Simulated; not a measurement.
Isolated molecules relaxed with PBE0-D4/def2-TZVP; ΔE leaves out vibrations. CCSD(T)/CBS is the MP2 limit (def2-TZVPP, def2-QZVPP) plus CCSD(T) − MP2 in def2-TZVPP, frozen cores. This one scheme is used for every species. DFT in def2-TZVPP. Each species was taken in one conformer, which may not be the lowest.

Reaction (formal exchange of groups at a B–N bond): `O=C=NB(Cl)Cl` + `CC` → `CCB(Cl)Cl` + `N=C=O`

CCSD(T)/CBS gives +84.8 kJ/mol.

**Question.** Another level gave +90.2 kJ/mol. Which?
A. LDA (SPW92)/def2-TZVPP
B. PBE0/def2-TZVPP
C. HF/def2-TZVPP
D. B2PLYP/def2-TZVPP

**Answer.** B. PBE0 90.2, B2PLYP 95.1, LDA (SPW92) 86.0, HF/def2-TZVPP 102.0 kJ/mol.

Largest T1 diagnostic among the species: 0.018.

At CCSD(T), def2-SVP lies +16.6 kJ/mol from the extrapolated value and def2-TZVPP +2.5 kJ/mol. The D4 term adds −3.2 kJ/mol with B3LYP and −1.8 kJ/mol with PBE0; it sums over pairs of atoms, weighted by their polarisabilities, and B3LYP, whose exchange is more repulsive, gets the larger term. In def2-TZVPP, CCSD(T) changes the Hartree–Fock value by −14.7 kJ/mol (the triples alone add −1.0 kJ/mol) and MP2 changes it by −11.4 kJ/mol.

B3LYP here is the variant with VWN-RPA as its local correlation; programs differ in this.

CCSD(T)/CBS has its own doubt, a few kJ/mol and more with outer-core shells, so smaller differences from it don't rank the levels.

Wall-clock times of runs on species here (4 to 10 atoms): PBE0-D4/def2-TZVPP single point (4 runs), 0.65 to 3.2 s each; PBE0-D4/def2-TZVP vibrational analysis (4 runs), 16 s to 2.4 min each. They ran on 2 to 4 threads of Arm Neoverse V1 or Arm Neoverse V2 (where recorded). Some hosts were shared, and the program was a development build.
